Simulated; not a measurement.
Calculated with an electronic-structure code (gas phase, PBE0-D4/def2-TZVP geometries, no zero-point term in ΔE). CBS: MP2 limit from def2 TZ/QZ plus the TZ coupled-cluster correction, frozen cores. This one scheme is used for every species. For Ge outer-core shells are correlated without core-valence functions, which leaves a few kJ/mol of doubt a bond. Scalar relativity is left out up to krypton. Each species was taken in one conformer, which may not be the lowest.

Reaction (ligand exchange at a Ge–O bond): `C#C[O][GeH2][SiH3]` + `O[SiH3]` → `[SiH3][O][GeH2][SiH3]` + `C#CO`

`C#C[O][GeH2][SiH3]`:

Cartesian coordinates in Å:
```
C 1.073 2.005 1.052
C 0.546 0.999 1.449
O -0.019 -0.076 1.864
Ge -0.634 -1.249 0.583
Si -0.182 -0.274 -1.546
H 1.544 2.905 0.741
H 0.121 -2.552 0.889
H -2.121 -1.418 0.934
H -0.899 1.015 -1.682
H 1.278 -0.112 -1.737
H -0.708 -1.242 -2.547
```

`O[SiH3]`:

Z-matrix (Å, degrees):
```
Si
O 1 1.648
H 1 1.489 2 111.7
H 1 1.489 2 111.7 3 120.9
H 1 1.481 2 105.9 3 -119.6
H 2 0.957 1 117.9 3 -60.5
```

`[SiH3][O][GeH2][SiH3]`:

```xyz
12

Si    2.367    0.386    0.675
O     0.773    0.428    0.323
Ge   -0.362   -0.770   -0.360
Si   -2.471    0.332   -0.441
H     3.178    0.107   -0.544
H     2.754    1.708    1.229
H     2.666   -0.674    1.679
H     0.174   -1.181   -1.747
H    -0.346   -2.005    0.566
H    -2.874    0.736    0.930
H    -2.372    1.532   -1.310
H    -3.486   -0.600   -1.000
```

`C#CO`:

Cartesian coordinates in Å:
```
C -0.648 -0.803 0.416
C 0.050 0.122 0.115
O 0.806 1.151 -0.138
H -1.268 -1.626 0.676
H 1.060 1.156 -1.068
```

```
                species  CCSD(T)/def2-TZVPP energy (Eh)
   `C#C[O][GeH2][SiH3]`                     -2519.38994
              `O[SiH3]`                      -366.62321
`[SiH3][O][GeH2][SiH3]`                     -2733.70325
                 `C#CO`                      -152.30790
```

Work out ΔE.

ΔE = (-2733.70325) + (-152.30790) − (-2519.38994) − (-366.62321) = 0.00200 Eh = +1.3 kcal/mol. CCSD(T)/CBS gives +1.4 kcal/mol.

Largest T1 diagnostic among the species: 0.013.

In def2-TZVPP, CCSD(T) changes the Hartree–Fock value by +2.1 kcal/mol (the triples alone add +0.6 kcal/mol) and MP2 changes it by +3.0 kcal/mol.

Wall times of runs on species here (5 to 12 atoms): PBE0-D4/def2-TZVPP single point (4 runs), 0.45 to 4.6 s each; PBE0-D4/def2-TZVP relaxation (4 runs), 3.5 to 33 s each; PBE0-D4/def2-TZVP vibrational analysis (3 runs), 10 s to 4 min each; CCSD(T)/def2-TZVPP single point (4 runs), 2.7 s to 5.3 min each. They ran on 2 to 4 threads of Arm Neoverse V1 or Arm Neoverse V2 (where recorded). Some hosts were shared with other jobs. The program was a development build.
